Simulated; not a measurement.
Values are calculated unless marked as measured or tabulated.
Question: Spin polarisation of the 5f12 shell in Fm. Start: [Rn] 5f(up 6, down 6) 7s2; electrons of 5f are moved from spin down to spin up, other shells keep equal spins. Code: a radial shooting solver on a logarithmic mesh with Libxc functionals. Model: scalar-relativistic Kohn-Sham, LDA (Slater exchange, Perdew-Wang correlation), spin-polarised, spherical densities, finite nucleus; Fermi nuclear charge, rms radius of each element as measured or else 0.836 A^(1/3) + 0.57 fm. Estimate the energy gained and the exchange splitting at a moment of 2 Bohr magnetons.

Answer: At moment 2 the spin-polarisation energy is -0.530 eV and the 5f exchange splitting 1.061 eV, that is 0.530 eV per Bohr magneton; E = -I m^2/4 would give I = 0.530 eV.

Run times: of two timed runs behind this, the shorter took 0.28 s of wall time and the longer 0.34 s, on one thread (processor not recorded).
